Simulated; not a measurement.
Species: Bk IV. Configuration: [Rn] 5f8. Calculated with a radial shooting solver on a logarithmic mesh with Libxc functionals: scalar-relativistic Kohn-Sham, MS2 meta-GGA, spin-polarised, spherical densities, finite nucleus; open shells are filled with parallel spins first (spin-orbit coupling, left out, can overturn this in heavy ions); meta-GGA in the generalised Kohn-Sham scheme; Fermi nuclear charge, rms radius 5.82 fm (estimated from 0.836 A^(1/3) + 0.57 fm).

Local quantities along the radius. ELF = 1/(1 + alpha^2) is the electron localisation function; alpha = (tau - tau_W)/tau_unif compares the Pauli kinetic energy density with that of the uniform gas (summed over spins). tau is taken from the large components.

```
   r/bohr * ELF (the largest magnitude, 1, reaches the edge; | marks zero)
0.0008258 |                                                      *
 0.001128 |                                                      *
 0.001541 |                                                      *
 0.002106 |                                                      *
 0.002876 |                                                      *
  0.00393 |                                                      *
 0.005369 |                                                     *
 0.007334 |                                                   *
  0.00994 |                                           *
  0.01358 |                         *
  0.01855 |                  *
  0.02534 |                            *
  0.03462 |                                       *
   0.0473 |                                   *
  0.06462 |                   *
  0.08828 |                           *
   0.1206 |                                      *
   0.1635 |                     *
   0.2233 |                         *
   0.3051 |                                      *
   0.4168 |                    *
   0.5694 |                         *
   0.7779 |                                 *
    1.063 |                       *
    1.452 |                             *
    1.983 |                           *
    2.688 |       *
    3.672 *
    5.017 *
```

On this mesh the ELF has minima near r = 0.019, 0.065, 0.19, 0.49, 1.1 bohr, which separate the shells, and maxima near 0.040 (0.74), 0.12 (0.70), 0.31 (0.71), 0.66 (0.63), 1.7 (0.58).

Timing: the calculation behind this took 0.35 s on one thread (processor not recorded).
